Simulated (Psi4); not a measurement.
Input for Psi4:
```
memory 2 GB

molecule mol {
0 1
C    -0.000000   -0.000000    0.000000
C    -0.024285   -0.007976    1.293233
C     0.024285    0.007976   -1.293233
H    -0.022800    0.905211    1.866297
H    -0.047072   -0.928159    1.854534
H     0.951478   -0.000770   -1.843280
H    -0.881606    0.023718   -1.877551
}

set {
  basis def2-svp
  reference rhf
  freeze_core true
}

energy('mp4')
print_variables()
```

Question: What does this run give for the MP2 correlation energy, number of basis functions, nuclear repulsion energy, total energy?

Answer: 
```json
{
 "MP2 correlation energy": "-0.3898 Eh",
 "number_of_basis_functions": "62",
 "nuclear_repulsion_energy": "59.7032 Eh",
 "total_energy": "-116.216199 Ha"
}
```
